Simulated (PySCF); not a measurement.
Can point charges reproduce the dipole moment of `C#C/C(=N\[SiH3])[C@@H](C)O`?

Coordinates (GFN2-xTB, Å) and charges (e) from the PBE0/pcSseg-1 density (PySCF):

| atom | x | y | z | Mulliken | IAO | Hirshfeld | ESP-fitted |
| --- | --- | --- | --- | --- | --- | --- | --- |
| C1 | 0.995 | -2.117 | -1.199 | -0.3219 | -0.1846 | -0.0642 | -0.3888 |
| C2 | 0.463 | -1.162 | -0.699 | +0.3445 | -0.0658 | -0.0320 | +0.0052 |
| C3 | -0.130 | -0.004 | -0.129 | +0.0871 | +0.1761 | +0.1106 | +0.2389 |
| N4 | 0.343 | 1.164 | -0.182 | -0.6302 | -0.5419 | -0.2116 | -0.4556 |
| Si5 | 1.743 | 1.889 | -0.862 | +0.6208 | +0.7545 | +0.3497 | +0.5679 |
| C6 | -1.422 | -0.224 | 0.636 | +0.0877 | +0.0870 | +0.0412 | +0.3763 |
| C7 | -1.113 | -1.065 | 1.886 | -0.2395 | -0.4325 | -0.1267 | -0.3858 |
| O8 | -2.008 | 1.000 | 0.974 | -0.4399 | -0.5551 | -0.2344 | -0.6019 |
| H9 | 1.451 | -2.958 | -1.631 | +0.0589 | +0.2126 | +0.1048 | +0.3170 |
| H10 | 2.414 | 2.449 | 0.309 | -0.0938 | -0.1210 | -0.0733 | -0.1117 |
| H11 | 2.652 | 1.013 | -1.607 | -0.1102 | -0.1436 | -0.0825 | -0.1139 |
| H12 | 1.179 | 2.916 | -1.734 | -0.0914 | -0.1199 | -0.0723 | -0.1161 |
| H13 | -2.128 | -0.779 | 0.001 | +0.1281 | +0.1465 | +0.0434 | +0.0198 |
| H14 | -0.713 | -2.034 | 1.600 | +0.1205 | +0.1437 | +0.0358 | +0.0809 |
| H15 | -2.028 | -1.204 | 2.455 | +0.1342 | +0.1570 | +0.0478 | +0.1273 |
| H16 | -0.389 | -0.546 | 2.511 | +0.1085 | +0.1447 | +0.0387 | +0.1133 |
| H17 | -1.317 | 1.675 | 0.856 | +0.2366 | +0.3424 | +0.1247 | +0.3273 |

What dipole does each set of charges give (1 e·Å = 4.803 D), and what does the density give?

The full density gives (2.09, -2.07, -1.02) D, 3.11 D in size; dipole vectors point from the negative to the positive end.

```json
{"scheme": "Mulliken", "μx": "0.93", "μy": "-2.10", "μz": "0.47", "size (D)": "2.34", "share of the full size (%)": "75", "angle to the full dipole (°)": "37"}
{"scheme": "IAO", "μx": "2.97", "μy": "-1.80", "μz": "-1.35", "size (D)": "3.73", "share of the full size (%)": "120", "angle to the full dipole (°)": "13"}
{"scheme": "Hirshfeld", "μx": "1.32", "μy": "-1.36", "μz": "-0.85", "size (D)": "2.07", "share of the full size (%)": "66", "angle to the full dipole (°)": "5"}
{"scheme": "ESP-fitted", "μx": "2.11", "μy": "-2.06", "μz": "-1.01", "size (D)": "3.12", "share of the full size (%)": "100", "angle to the full dipole (°)": "1"}
```

Which set comes closest?

Length of the difference vector: ESP-fitted 0.03 D, IAO 0.98 D, Hirshfeld 1.07 D, Mulliken 1.89 D. Closest: ESP-fitted. The schemes that divide the density aren't constrained to reproduce the dipole.

What is left for the Hirshfeld atoms' own dipoles?

The Hirshfeld atoms' densities add up to the full density, so μ = Σ q r + Σ (atomic dipoles). The atomic dipoles sum to (2.09, -2.07, -1.02) − (1.32, -1.36, -0.85) = (0.77, -0.71, -0.17) D, 1.07 D in size.

With the origin at the mean of the coordinates, (0.000, 0.001, 0.187) Å, which are the largest single terms, by size, of the ESP-fitted dipole along the direction of the full one?

O8 +6.56, H9 +5.39, C1 -4.73, H17 -3.48, C6 -1.72 D; all 17 atoms together +3.12 D. The single terms depend on the origin, their sum doesn't.

Give the size of the full dipole in other units.

3.11 D = 1.225 au = 0.648 e·Å = 10.39 × 10⁻³⁰ C·m.

Isolated species at its GFN2-xTB geometry (one conformer only).

These values come from a run that also computed NMR shieldings. Hardware: one thread, Arm Neoverse N1 (aarch64), shared host with 64 logical CPUs at a one-minute load of 60. Cost: 71 s wall (grids of density and orbitals included), 0.85 GiB resident at most.

Conformer computed: `[CH:1]#[C:2]/[C:3](=[N:4]\[SiH3:5])[C@@H:6]([CH3:7])[OH:8]`: C2–C3–C6–C7 66°, H–O8–C6–C3 -16°.
